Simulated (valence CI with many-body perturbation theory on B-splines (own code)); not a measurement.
## Cn105+: magnetic and hyperfine properties of the levels

Computed by relativistic CI+MBPT: five valence electrons over a frozen Dirac-Fock core [He], radial functions for each j: 11 s, 11 p, 10 d, 8 f, 5 g, 2 h, with the one-electron correlation potential Σ1 (screened to all orders), the two-electron term Σ2, the three-electron term Σ3, Breit, model QED; selected single and double excitations, second order for the rest, scaled by the run's own slope (own B-spline code, finite nucleus).

The last digits are not significant, and no measured levels were compared; by estimate large intervals hold to a few tenths of a per cent, small ones and those within an open d or f shell to about a per cent. Among the levels kept, up to 5000 cm⁻¹ of a level comes from second order outside the variational space, and about a tenth of that is noise between levels of different J, which matters for small intervals. The start configuration was taken from a lighter ion of the sequence.

A/g_I is the dipole constant over the nuclear g factor μ/I (μ in nuclear magnetons, uniformly magnetised nucleus), B/Q the quadrupole constant per barn. Both hold the static response of the core; the bare values leave it out. Large factors of s and p1/2 electrons are usually good to 5 to 10 %; those of open d and f shells near neutrality can be off by tens of per cent, and small factors of p3/2, d and f electrons come from cancelling terms and can be off by a factor of two or in sign, in half-filled shells by more. B is blank for J = 1/2, where it vanishes, and for nearly pure S terms. Energies count from the lowest level.

Levels are named by their leading jj configuration (3d3/2^4 stands for four electrons in 3d with j = 3/2), which in mixed levels can hold well under half, so a name can repeat and another be missing. Letters in brackets count levels of one name in rising energy.

```
                             Level  E (Ry)      g  A/g_I (MHz)  A/g_I bare  B/Q (MHz/b)  B/Q bare
        (2s^2 2p1/2^2 2p3/2) J=3/2     0.0  1.251      3320000     3380000      7270000   7280000
        (2s^2 2p1/2 2p3/2^2) J=3/2   818.2  1.392    -1.76e+07   -1.75e+07       154000    154000
        (2s^2 2p1/2 2p3/2^2) J=5/2   819.0  1.103     2.43e+07    2.43e+07        -5390     -5400
        (2s^2 2p1/2 2p3/2^2) J=1/2   827.5  0.524     1.08e+08    1.08e+08                       
        (2s 2p1/2^2 2p3/2^2) J=5/2   863.6  1.374     5.42e+07    5.38e+07       363000    364000
        (2s 2p1/2^2 2p3/2^2) J=1/2   878.5  1.875     2.58e+08    2.56e+08                       
        (2s 2p1/2^2 2p3/2^2) J=3/2   878.8  1.124    -4.77e+07   -4.71e+07      -308000   -308000
           (2s^2 2p1/2^2 3s) J=1/2  1396.4  1.948     7.41e+07    7.36e+07                       
        (2s^2 2p1/2^2 3p1/2) J=1/2  1410.3  0.608     3.32e+07    3.32e+07                       
              (2s^2 2p3/2^3) J=3/2  1651.5  1.245      3370000     3430000     -7480000  -7490000
        (2s^2 2p1/2^2 3p3/2) J=3/2  1652.3  1.297      1070000     1090000      2450000   2450000
        (2s^2 2p1/2^2 3d3/2) J=3/2  1662.9  0.761       595000      596000       457000    459000
      (2s 2p1/2 2p3/2^3) J=3/2 [a]  1688.3  1.554     5.23e+07    5.17e+07     -5650000  -5660000
          (2s 2p1/2 2p3/2^3) J=5/2  1690.8  1.224     7.56e+07    7.51e+07     -7740000  -7750000
      (2s 2p1/2 2p3/2^3) J=3/2 [b]  1702.0  0.927      2490000     2850000     -2910000  -2910000
          (2s 2p1/2 2p3/2^3) J=1/2  1702.3  1.290    -1.17e+08   -1.16e+08                       
        (2s^2 2p1/2^2 3d5/2) J=5/2  1711.2  1.166       189000      189000       414000    416000
           (2p1/2^2 2p3/2^3) J=3/2  1752.7  1.248      3180000     3340000     -7340000  -7350000
           (2s^2 2p1/2^2 4s) J=1/2  2135.2  1.973     2.97e+07    2.95e+07                       
        (2s^2 2p1/2^2 4p1/2) J=1/2  2140.4  0.635     1.36e+07    1.36e+07                       
   (2s^2 2p1/2 2p3/2 3s) J=3/2 [a]  2218.8  1.610      4980000     4900000      4860000   4870000
       (2s^2 2p1/2 2p3/2 3s) J=5/2  2219.5  1.244     3.86e+07    3.85e+07      7280000   7290000
       (2s^2 2p1/2 2p3/2 3s) J=1/2  2220.1  1.254    -5.54e+07   -5.51e+07                       
   (2s^2 2p1/2 2p3/2 3s) J=3/2 [b]  2220.7  0.882     2.53e+07    2.54e+07      4020000   4030000
    (2s^2 2p1/2 2p3/2 3p1/2) J=1/2  2231.8  1.698    -4.17e+07   -4.15e+07                       
(2s^2 2p1/2 2p3/2 3p1/2) J=3/2 [a]  2231.9  1.069     1.92e+07    1.92e+07      1430000   1440000
    (2s^2 2p1/2 2p3/2 3p1/2) J=5/2  2232.2  0.977     3.04e+07    3.04e+07      7240000   7250000
        (2s^2 2p1/2^2 4p3/2) J=3/2  2238.7  1.288      3180000     3210000      3150000   3160000
(2s^2 2p1/2 2p3/2 3p1/2) J=3/2 [b]  2242.4  1.271      3610000     3650000      5290000   5290000
        (2s^2 2p1/2^2 4d3/2) J=3/2  2244.1  0.778       256000      256000       218000    219000
       (2s 2p1/2^2 2p3/2 3s) J=5/2  2259.3  1.516     6.86e+07    6.81e+07      7340000   7350000
   (2s 2p1/2^2 2p3/2 3s) J=3/2 [a]  2264.0  1.346     7.62e+07    7.56e+07      3620000   3620000
        (2s^2 2p1/2^2 4d5/2) J=5/2  2264.8  1.181       112000      112000       190000    191000
        (2s^2 2p1/2^2 4f5/2) J=5/2  2266.3  0.837        67100       67100        59100     59300
       (2s 2p1/2^2 2p3/2 3s) J=1/2  2272.8  0.802    -1.06e+08   -1.04e+08                       
    (2s 2p1/2^2 2p3/2 3p1/2) J=5/2  2273.9  1.249     6.04e+07    5.99e+07      7270000   7280000
(2s 2p1/2^2 2p3/2 3p1/2) J=3/2 [a]  2274.5  1.570     7.53e+07    7.46e+07      5000000   5000000
   (2s 2p1/2^2 2p3/2 3s) J=3/2 [b]  2274.9  1.328    -2.69e+07   -2.65e+07      5420000   5420000
        (2s^2 2p1/2^2 4f7/2) J=7/2  2275.6  1.124        31600       31600        60600     60900
    (2s 2p1/2^2 2p3/2 3p1/2) J=1/2  2286.3  1.246    -9.19e+07   -9.09e+07
```

The calculation behind this needed 44 s of wall time on one thread of AMD EPYC 9R45 (Zen 5). The host was shared, so the time is rough.
